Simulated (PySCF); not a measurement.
Mg (SMILES [Mg]), singlet (in this run its highest filled SCF level lies above zero, so its values depend strongly on the basis, on diffuse functions most of all); B3LYP/STO-3G (PySCF).

A correct input:

Here is a job for PySCF.
```python
from pyscf import gto, scf, dft

mol = gto.M(
    atom='''
Mg    0.00000000    0.00000000    0.00000000
''',
    basis='sto-3g',
    verbose=4,
)

mf = dft.RKS(mol)
mf.xc = 'b3lyp'
mf.kernel()
```

It converges to -197.46402 Eh.

Edit:
```diff
 mf.xc = 'b3lyp'
+mf.max_cycle = 2
 mf.kernel()
```

Problem. What happens when this is run?

Solution. max_cycle is too small for the SCF. The run doesn't converge: `SCF not converged.`.

Edit:
```diff
 mf.xc = 'b3lyp'
+mf.max_cycles = 200
+mf.conv_tol = 1e-2
 mf.kernel()
```

Problem. What does the program do after this edit?

Solution. mf.max_cycles is no attribute (max_cycle is), and conv_tol is loose. The run ends without an error and gives nearly the same energy, 7.4 µEh from the correct input's -197.46402 Eh.
